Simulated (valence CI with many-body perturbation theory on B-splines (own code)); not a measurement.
**Rg80+: magnetic and hyperfine properties of the levels**

Computed by relativistic CI+MBPT: three valence electrons over a frozen Dirac-Fock core [Ar] 3d10, a basis of 11 s, 11 p, 9 d, 7 f, 5 g, 2 h, 1 i functions for each j, with the one-electron correlation potential Σ1 (screened to all orders), the two-electron term Σ2, the three-electron term Σ3, Breit, model QED; selected single and double excitations, second order for the rest (own B-spline code, finite nucleus).

The last digits are not significant, and no measured levels were compared; by estimate large intervals hold to a few tenths of a per cent, small ones and those within an open d or f shell to about a per cent. The start configuration was taken from a lighter ion of the sequence.

A/g_I is the dipole constant over the nuclear g factor μ/I (μ in nuclear magnetons, uniformly magnetised nucleus), B/Q the quadrupole constant per barn. Both hold the static response of the core; the bare values leave it out. Large factors of s and p1/2 electrons are usually good to 5 to 10 %; those of open d and f shells near neutrality can be off by tens of per cent, and small factors of p3/2, d and f electrons come from cancelling terms and can be off by a factor of two or in sign, in half-filled shells by more. B is blank for J = 1/2, where it vanishes, and for nearly pure S terms. Energies count from the lowest level.

Levels are named by their leading jj configuration (3d3/2^4 stands for four electrons in 3d with j = 3/2), which in mixed levels can hold well under half, so a name can repeat and another be missing. Letters in brackets count levels of one name in rising energy.

| Level | E (× 10³ cm⁻¹) | g | A/g_I (MHz) | A/g_I bare | B/Q (MHz/b) | B/Q bare |
| --- | --- | --- | --- | --- | --- | --- |
| (4s^2 4p1/2) J=1/2 | 0.00 | 0.644 | 8630000 | 8430000 |  |  |
| (4s 4p1/2^2) J=1/2 | 1677.8 | 2.020 | 2.01e+07 | 1.96e+07 |  |  |
| (4s^2 4p3/2) J=3/2 | 7374.0 | 1.319 | 297000 | 286000 | 713000 | 698000 |
| (4s 4p1/2 4p3/2) J=3/2 [a] | 8838.6 | 1.608 | 3580000 | 3480000 | 588000 | 575000 |
| (4s 4p1/2 4p3/2) J=5/2 | 8968.0 | 1.322 | 5910000 | 5760000 | 647000 | 634000 |
| (4s 4p1/2 4p3/2) J=3/2 [b] | 9123.7 | 1.017 | 823000 | 800000 | 318000 | 312000 |
| (4s 4p1/2 4p3/2) J=1/2 | 9149.3 | 1.305 | -9040000 | -8840000 |  |  |
| (4s^2 4d3/2) J=3/2 | 9830.2 | 0.795 | 116000 | 118000 | 141000 | 140000 |
| (4p1/2^2 4p3/2) J=3/2 | 10795 | 1.304 | 392000 | 375000 | 671000 | 657000 |
| (4s^2 4d5/2) J=5/2 | 11138 | 1.188 | 82600 | 82800 | 127000 | 124000 |
| (4s 4p1/2 4d3/2) J=3/2 [a] | 11168 | 0.515 | -1380000 | -1350000 | 130000 | 129000 |
| (4s 4p1/2 4d3/2) J=5/2 | 11296 | 1.005 | 5820000 | 5680000 | 103000 | 102000 |
| (4s 4p1/2 4d3/2) J=1/2 | 11482 | 0.424 | -9310000 | -9080000 |  |  |
| (4s 4p1/2 4d3/2) J=3/2 [b] | 11523 | 1.227 | 5310000 | 5180000 | 88800 | 87500 |
| (4s 4p1/2 4d5/2) J=5/2 [a] | 12617 | 1.349 | 1640000 | 1610000 | 121000 | 118000 |
| (4s 4p1/2 4d5/2) J=7/2 | 12722 | 1.226 | 4110000 | 4010000 | 70000 | 68300 |
| (4s 4p1/2 4d5/2) J=5/2 [b] | 12803 | 1.033 | 134000 | 134000 | 121000 | 118000 |
| (4s 4p1/2 4d5/2) J=3/2 | 12823 | 1.120 | -5560000 | -5420000 | 64900 | 63500 |
| (4p1/2^2 4d3/2) J=3/2 | 13082 | 0.781 | 153000 | 150000 | 136000 | 134000 |
| (4s^2 4f5/2) J=5/2 | 13581 | 0.845 | 24500 | 29000 | 43000 | 38500 |
| (4s^2 4f7/2) J=7/2 | 14017 | 1.132 | 55900 | 56900 | 46500 | 38700 |
| (4p1/2^2 4d5/2) J=5/2 | 14513 | 1.184 | -12500 | -6720 | 106000 | 104000 |
| (4s 4p1/2 4f5/2) J=5/2 [a] | 15039 | 0.695 | -1070000 | -1040000 | 39900 | 35600 |
| (4s 4p1/2 4f5/2) J=7/2 | 15150 | 0.986 | 4080000 | 3990000 | -2800 | -6270 |
| (4s 4p1/2 4f5/2) J=5/2 [b] | 15216 | 1.058 | 2700000 | 2640000 | 62000 | 58100 |
| (4s 4p1/2 4f5/2) J=3/2 | 15222 | 0.650 | -5680000 | -5540000 | 5580 | 3470 |
| (4s 4p1/2 4f7/2) J=7/2 [a] | 15502 | 1.220 | 834000 | 817000 | 36400 | 28800 |
| (4s 4p1/2 4f7/2) J=9/2 | 15614 | 1.174 | 3210000 | 3130000 | -16700 | -23100 |
| (4s 4p1/2 4f7/2) J=7/2 [b] | 15649 | 1.048 | 153000 | 153000 | 75500 | 68100 |
| (4s 4p1/2 4f7/2) J=5/2 | 15672 | 1.067 | -3940000 | -3840000 | 9810 | 4470 |
| (4s 4p3/2^2) J=5/2 | 16281 | 1.444 | 4260000 | 4160000 | 73000 | 71500 |
| (4s 4p3/2^2) J=1/2 | 16516 | 1.961 | 2.01e+07 | 1.96e+07 |  |  |
| (4s 4p3/2^2) J=3/2 | 16558 | 1.187 | -3650000 | -3570000 | -56200 | -55200 |
| (4p1/2^2 4f5/2) J=5/2 | 16929 | 0.843 | 40800 | 41900 | 18000 | 14000 |
| (4p1/2^2 4f7/2) J=7/2 | 17396 | 1.131 | 14000 | 19100 | 13000 | 5840 |
| (4p1/2 4p3/2^2) J=3/2 | 18098 | 1.447 | -1270000 | -1250000 | 15900 | 15600 |
| (4p1/2 4p3/2^2) J=5/2 | 18117 | 1.180 | 2090000 | 2030000 | 14500 | 14200 |
| (4p1/2 4p3/2^2) J=1/2 | 18234 | 0.652 | 8720000 | 8510000 |  |  |
| (4s 4p3/2 4d3/2) J=3/2 [a] | 18667 | 1.261 | 1900000 | 1850000 | 4620 | 3650 |
| (4s 4p3/2 4d3/2) J=1/2 [a] | 18672 | 2.185 | 9110000 | 8880000 |  |  |

The calculation behind this needed 2 min (wall time) on one thread of Arm Neoverse V1. The host was shared, so the time is rough.
